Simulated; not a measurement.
All-electron atom: Pu LXXIX in [Ne] 3s2 3p4. Calculated with a radial shooting solver on a logarithmic mesh with Libxc functionals: Dirac Kohn-Sham, BLYP, spin-unpolarised, spherical densities, finite nucleus; open shells fill j = l - 1/2 first; Fermi nuclear charge, rms radius 5.8948 fm.

Normalised radial functions P(r) = r R(r) (large component), r in bohr:

r	2p3/2	3s1/2	3p3/2
0.001406	0.0440	0.7826	0.0261
0.001745	0.0650	0.8789	0.0386
0.002148	0.0943	0.9724	0.0559
0.002666	0.1381	1.0649	0.0818
0.003309	0.2012	1.1446	0.1190
0.004107	0.2910	1.1999	0.1718
0.005097	0.4171	1.2154	0.2457
0.006275	0.5840	1.1749	0.3429
0.007788	0.8174	1.0540	0.4778
0.009666	1.1253	0.8310	0.6533
0.012	1.5179	0.4895	0.8724
0.01489	1.9964	0.0274	1.1300
0.01848	2.5450	-0.5302	1.4069
0.02275	3.1010	-1.0957	1.6533
0.02824	3.6349	-1.5991	1.8212
0.03505	4.0203	-1.8568	1.8039
0.04349	4.1393	-1.6950	1.4942
0.05398	3.9015	-1.0016	0.8158
0.067	3.2978	0.1754	-0.2116
0.08249	2.4711	1.5075	-1.3669
0.1024	1.5575	2.6468	-2.4155
0.1271	0.8009	3.0947	-2.9379
0.1577	0.3200	2.7079	-2.7342
0.1957	0.0935	1.7885	-1.9609
0.2429	0.0186	0.8666	-1.0546
0.2991	0.0025	0.3068	-0.4226
0.3712	0.0002	0.0687	-0.1107
0.4606	0.0000	0.0093	-0.0181

2p3/2: eigenvalue -24911 eV, 0 radial nodes, <r> = 0.0539 bohr, 90 % of the charge inside 0.0874 bohr. 3s1/2: eigenvalue -11927.6 eV, 2 radial nodes at r = 0.0151, 0.0651 bohr, <r> = 0.134 bohr, 90 % of the charge inside 0.197 bohr. 3p3/2: eigenvalue -10496.1 eV, 1 radial node at r = 0.0644 bohr, <r> = 0.140 bohr, 90 % of the charge inside 0.208 bohr.

Time and hardware: the calculation behind this took 0.05 s of wall time on one thread (processor not recorded).
